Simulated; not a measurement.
Input (HF/6-31G* with LANL2DZ past Ar): The .json file joins the Basis Set Exchange's 6-31G* for atoms up to Ar and LANL2DZ past it.

Input:
```yaml
crystal:
  periodic: [false, false, false]
  atoms:
    - {symbol: Br, position_ang: [0.43498960, 0.12428457, 0.60743829]}
    - {symbol: H, position_ang: [-0.18145228, 1.15968712, 1.39756607]}
    - {symbol: O, position_ang: [-1.42618367, -0.45674335, -2.05870611]}
    - {symbol: H, position_ang: [-1.77916739, -1.35647810, -2.06037688]}
    - {symbol: H, position_ang: [-0.95714928, -0.24420516, -2.87660415]}
    - {symbol: H, position_ang: [-0.89739771, -0.25501709, -1.25127622]}
basis:
  gaussian:
    orbitals: 6-31Gs+LANL2DZ.json
hamiltonian:
  xc: {name: HF}
total_charge: 1
phonons: {temperatures: {t_min: 298.15, t_max: 298.15, t_step: 100}}
```

Output:

```
Functional definition: HF
integrals: 0.00 GiB planned
412 factors; integrals over basis functions are off by at most 3.6e-4 eV
mean field: 0.05 GiB planned
mean field evaluation 1: about -2440.9513 eV, gradient 3.8e1 eV
mean field evaluation 2: about -2440.9515 eV, gradient 3.8e1 eV
mean field evaluation 4: about -2443.6045 eV, gradient 1.9e0 eV
mean field evaluation 8: about -2443.6147 eV, gradient 1.2e-5 eV
mean field -2443.61472632 eV, -89.8011848505 hartree, gradient 5.3e-5 eV, S^2 0.000000; 0 other end points of the search recorded, 0 dependent functions left out
the calculation of the forces begins
reference -2443.61472632 eV, -89.8011848505 hartree; 9, 9 occupied and 22, 22 virtual orbitals, 412 factors
these checks for a lower state are left out or cut short: stability, starts, cluster_reference, orbital_swaps, neighbouring_geometries, increment
integrals: 0.00 GiB planned
412 factors; integrals over basis functions are off by at most 3.6e-4 eV
mean field: 0.05 GiB planned
mean field evaluation 16: about -2443.6147 eV, gradient 1.1e-6 eV
mean field -2443.61467966 eV, -89.8011831360 hartree, gradient 1.1e-6 eV, S^2 0.000000; 0 other end points of the search recorded, 0 dependent functions left out
the calculation of the forces begins
reference -2443.61467966 eV, -89.8011831360 hartree; 9, 9 occupied and 22, 22 virtual orbitals, 412 factors
these checks for a lower state are left out or cut short: stability, starts, cluster_reference, orbital_swaps, neighbouring_geometries, increment
integrals: 0.00 GiB planned
412 factors; integrals over basis functions are off by at most 3.6e-4 eV
mean field: 0.05 GiB planned
mean field -2443.61467868 eV, -89.8011831001 hartree, gradient 2.8e-6 eV, S^2 0.000000; 0 other end points of the search recorded, 0 dependent functions left out
the calculation of the forces begins
reference -2443.61467868 eV, -89.8011831001 hartree; 9, 9 occupied and 22, 22 virtual orbitals, 412 factors
these checks for a lower state are left out or cut short: stability, starts, cluster_reference, orbital_swaps, neighbouring_geometries, increment
integrals: 0.00 GiB planned
412 factors; integrals over basis functions are off by at most 3.6e-4 eV
mean field: 0.05 GiB planned
mean field -2443.61470831 eV, -89.8011841889 hartree, gradient 2.3e-6 eV, S^2 0.000000; 0 other end points of the search recorded, 0 dependent functions left out
the calculation of the forces begins
reference -2443.61470831 eV, -89.8011841889 hartree; 9, 9 occupied and 22, 22 virtual orbitals, 412 factors
these checks for a lower state are left out or cut short: stability, starts, cluster_reference, orbital_swaps, neighbouring_geometries, increment
integrals: 0.00 GiB planned
412 factors; integrals over basis functions are off by at most 3.6e-4 eV
mean field: 0.05 GiB planned
mean field evaluation 32: about -2443.6147 eV, gradient 9.5e-2 eV
mean field -2443.61470809 eV, -89.8011841808 hartree, gradient 2.8e-6 eV, S^2 0.000000; 0 other end points of the search recorded, 0 dependent functions left out
the calculation of the forces begins
reference -2443.61470809 eV, -89.8011841808 hartree; 9, 9 occupied and 22, 22 virtual orbitals, 412 factors
these checks for a lower state are left out or cut short: stability, starts, cluster_reference, orbital_swaps, neighbouring_geometries, increment
integrals: 0.00 GiB planned
412 factors; integrals over basis functions are off by at most 3.6e-4 eV
mean field: 0.05 GiB planned
mean field -2443.61468106 eV, -89.8011831873 hartree, gradient 2.7e-6 eV, S^2 0.000000; 0 other end points of the search recorded, 0 dependent functions left out
the calculation of the forces begins
reference -2443.61468106 eV, -89.8011831873 hartree; 9, 9 occupied and 22, 22 virtual orbitals, 412 factors
these checks for a lower state are left out or cut short: stability, starts, cluster_reference, orbital_swaps, neighbouring_geometries, increment
integrals: 0.00 GiB planned
412 factors; integrals over basis functions are off by at most 3.6e-4 eV
mean field: 0.05 GiB planned
mean field -2443.61468203 eV, -89.8011832231 hartree, gradient 1.1e-6 eV, S^2 0.000000; 0 other end points of the search recorded, 0 dependent functions left out
the calculation of the forces begins
reference -2443.61468203 eV, -89.8011832231 hartree; 9, 9 occupied and 22, 22 virtual orbitals, 412 factors
these checks for a lower state are left out or cut short: stability, starts, cluster_reference, orbital_swaps, neighbouring_geometries, increment
integrals: 0.00 GiB planned
412 factors; integrals over basis functions are off by at most 3.6e-4 eV
mean field: 0.05 GiB planned
mean field -2443.61471056 eV, -89.8011842715 hartree, gradient 2.5e-6 eV, S^2 0.000000; 0 other end points of the search recorded, 0 dependent functions left out
[...]
412 factors; integrals over basis functions are off by at most 3.6e-4 eV
mean field: 0.05 GiB planned
mean field -2443.61467131 eV, -89.8011828291 hartree, gradient 1.4e-6 eV, S^2 0.000000; 0 other end points of the search recorded, 0 dependent functions left out
the calculation of the forces begins
reference -2443.61467131 eV, -89.8011828291 hartree; 9, 9 occupied and 22, 22 virtual orbitals, 412 factors
these checks for a lower state are left out or cut short: stability, starts, cluster_reference, orbital_swaps, neighbouring_geometries, increment
integrals: 0.00 GiB planned
412 factors; integrals over basis functions are off by at most 3.6e-4 eV
mean field: 0.05 GiB planned
mean field -2443.61447269 eV, -89.8011755300 hartree, gradient 8.0e-7 eV, S^2 0.000000; 0 other end points of the search recorded, 0 dependent functions left out
the calculation of the forces begins
reference -2443.61447269 eV, -89.8011755300 hartree; 9, 9 occupied and 22, 22 virtual orbitals, 412 factors
these checks for a lower state are left out or cut short: stability, starts, cluster_reference, orbital_swaps, neighbouring_geometries, increment
integrals: 0.00 GiB planned
412 factors; integrals over basis functions are off by at most 3.6e-4 eV
mean field: 0.05 GiB planned
mean field -2443.61447067 eV, -89.8011754559 hartree, gradient 8.7e-7 eV, S^2 0.000000; 0 other end points of the search recorded, 0 dependent functions left out
the calculation of the forces begins
reference -2443.61447067 eV, -89.8011754559 hartree; 9, 9 occupied and 22, 22 virtual orbitals, 412 factors
these checks for a lower state are left out or cut short: stability, starts, cluster_reference, orbital_swaps, neighbouring_geometries, increment
integrals: 0.00 GiB planned
412 factors; integrals over basis functions are off by at most 3.6e-4 eV
mean field: 0.05 GiB planned
mean field -2443.61469871 eV, -89.8011838361 hartree, gradient 2.8e-6 eV, S^2 0.000000; 0 other end points of the search recorded, 0 dependent functions left out
the calculation of the forces begins
reference -2443.61469871 eV, -89.8011838361 hartree; 9, 9 occupied and 22, 22 virtual orbitals, 412 factors
these checks for a lower state are left out or cut short: stability, starts, cluster_reference, orbital_swaps, neighbouring_geometries, increment
integrals: 0.00 GiB planned
412 factors; integrals over basis functions are off by at most 3.6e-4 eV
mean field: 0.05 GiB planned
mean field evaluation 96: about -2443.6147 eV, gradient 9.0e-2 eV
mean field -2443.61469942 eV, -89.8011838621 hartree, gradient 2.9e-6 eV, S^2 0.000000; 0 other end points of the search recorded, 0 dependent functions left out
the calculation of the forces begins
reference -2443.61469942 eV, -89.8011838621 hartree; 9, 9 occupied and 22, 22 virtual orbitals, 412 factors
these checks for a lower state are left out or cut short: stability, starts, cluster_reference, orbital_swaps, neighbouring_geometries, increment
integrals: 0.00 GiB planned
412 factors; integrals over basis functions are off by at most 3.6e-4 eV
mean field: 0.05 GiB planned
mean field -2443.61458328 eV, -89.8011795942 hartree, gradient 8.5e-7 eV, S^2 0.000000; 0 other end points of the search recorded, 0 dependent functions left out
the calculation of the forces begins
reference -2443.61458328 eV, -89.8011795942 hartree; 9, 9 occupied and 22, 22 virtual orbitals, 412 factors
these checks for a lower state are left out or cut short: stability, starts, cluster_reference, orbital_swaps, neighbouring_geometries, increment
integrals: 0.00 GiB planned
412 factors; integrals over basis functions are off by at most 3.6e-4 eV
mean field: 0.05 GiB planned
mean field -2443.61458583 eV, -89.8011796879 hartree, gradient 7.3e-7 eV, S^2 0.000000; 0 other end points of the search recorded, 0 dependent functions left out
the calculation of the forces begins
reference -2443.61458583 eV, -89.8011796879 hartree; 9, 9 occupied and 22, 22 virtual orbitals, 412 factors
these checks for a lower state are left out or cut short: stability, starts, cluster_reference, orbital_swaps, neighbouring_geometries, increment
integrals: 0.00 GiB planned
412 factors; integrals over basis functions are off by at most 3.6e-4 eV
mean field: 0.05 GiB planned
mean field -2443.61470457 eV, -89.8011840514 hartree, gradient 1.6e-6 eV, S^2 0.000000; 0 other end points of the search recorded, 0 dependent functions left out
the calculation of the forces begins
reference -2443.61470457 eV, -89.8011840514 hartree; 9, 9 occupied and 22, 22 virtual orbitals, 412 factors
these checks for a lower state are left out or cut short: stability, starts, cluster_reference, orbital_swaps, neighbouring_geometries, increment
integrals: 0.00 GiB planned
412 factors; integrals over basis functions are off by at most 3.6e-4 eV
mean field: 0.05 GiB planned
mean field -2443.61470418 eV, -89.8011840370 hartree, gradient 1.5e-6 eV, S^2 0.000000; 0 other end points of the search recorded, 0 dependent functions left out
the calculation of the forces begins
reference -2443.61470418 eV, -89.8011840370 hartree; 9, 9 occupied and 22, 22 virtual orbitals, 412 factors
these checks for a lower state are left out or cut short: stability, starts, cluster_reference, orbital_swaps, neighbouring_geometries, increment
integrals: 0.00 GiB planned
412 factors; integrals over basis functions are off by at most 3.6e-4 eV
mean field: 0.05 GiB planned
mean field evaluation 128: about -2443.6147 eV, gradient 5.1e-5 eV
mean field -2443.61470668 eV, -89.8011841289 hartree, gradient 2.5e-6 eV, S^2 0.000000; 0 other end points of the search recorded, 0 dependent functions left out
the calculation of the forces begins
reference -2443.61470668 eV, -89.8011841289 hartree; 9, 9 occupied and 22, 22 virtual orbitals, 412 factors
these checks for a lower state are left out or cut short: stability, starts, cluster_reference, orbital_swaps, neighbouring_geometries, increment
integrals: 0.00 GiB planned
412 factors; integrals over basis functions are off by at most 3.6e-4 eV
mean field: 0.05 GiB planned
mean field -2443.61470620 eV, -89.8011841113 hartree, gradient 2.9e-6 eV, S^2 0.000000; 0 other end points of the search recorded, 0 dependent functions left out
the calculation of the forces begins
reference -2443.61470620 eV, -89.8011841113 hartree; 9, 9 occupied and 22, 22 virtual orbitals, 412 factors
these checks for a lower state are left out or cut short: stability, starts, cluster_reference, orbital_swaps, neighbouring_geometries, increment
integrals: 0.00 GiB planned
412 factors; integrals over basis functions are off by at most 3.6e-4 eV
mean field: 0.05 GiB planned
mean field -2443.61465410 eV, -89.8011821967 hartree, gradient 2.9e-6 eV, S^2 0.000000; 0 other end points of the search recorded, 0 dependent functions left out
the calculation of the forces begins
reference -2443.61465410 eV, -89.8011821967 hartree; 9, 9 occupied and 22, 22 virtual orbitals, 412 factors
these checks for a lower state are left out or cut short: stability, starts, cluster_reference, orbital_swaps, neighbouring_geometries, increment
integrals: 0.00 GiB planned
412 factors; integrals over basis functions are off by at most 3.6e-4 eV
mean field: 0.05 GiB planned
mean field -2443.61465423 eV, -89.8011822015 hartree, gradient 2.7e-6 eV, S^2 0.000000; 0 other end points of the search recorded, 0 dependent functions left out
the calculation of the forces begins
reference -2443.61465423 eV, -89.8011822015 hartree; 9, 9 occupied and 22, 22 virtual orbitals, 412 factors
Total energy: -2443.61472632 eV, -89.8011848505 hartree
Atom 0 at     0.434990     0.124285     0.607438 Å, force     0.000139    -0.000072     0.000042 eV/Å
Atom 1 at    -0.181452     1.159687     1.397566 Å, force    -0.000111     0.000110     0.000039 eV/Å
Atom 2 at    -1.426184    -0.456743    -2.058706 Å, force    -0.000035     0.000153     0.000174 eV/Å
Atom 3 at    -1.779167    -1.356478    -2.060377 Å, force    -0.000169    -0.000226     0.000078 eV/Å
Atom 4 at    -0.957149    -0.244205    -2.876604 Å, force     0.000120     0.000166    -0.000209 eV/Å
Atom 5 at    -0.897398    -0.255017    -1.251276 Å, force     0.000056    -0.000133    -0.000124 eV/Å
Dipole moment:    -1.129473    -0.369461    -1.640951 e Å
Vibrations: 118.63 162.86 286.22 286.59 493.41 1029.60 1823.28 1824.12 2556.38 3471.76 3843.91 3920.93 cm⁻¹, zero-point energy 1.228540 eV
```

The blocks after the first are displaced geometries, from whose forces the wavenumbers follow.

The dipole moment of an ion depends on the origin.
